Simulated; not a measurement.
Species: C3H4N, SMILES `C[CH]C#N` (charge 0, multiplicity 2).

### Question
Give a relaxed geometry from PBE-D3(BJ)/def2-TZVP.

### Answer
This is not unique; one that fits is the end point of this relaxation (other conformers can exist; outside a Z-matrix the atoms follow the SMILES, hydrogens last).
Cartesian coordinates (Å) in one orientation:
```xyz
8

C     -0.942    -0.251    -0.024
C      0.318     0.540     0.016
C      1.575    -0.039     0.033
N      2.641    -0.542     0.046
H     -0.747    -1.330    -0.038
H     -1.576    -0.020     0.849
H     -1.539     0.010    -0.915
H      0.270     1.631     0.033
```
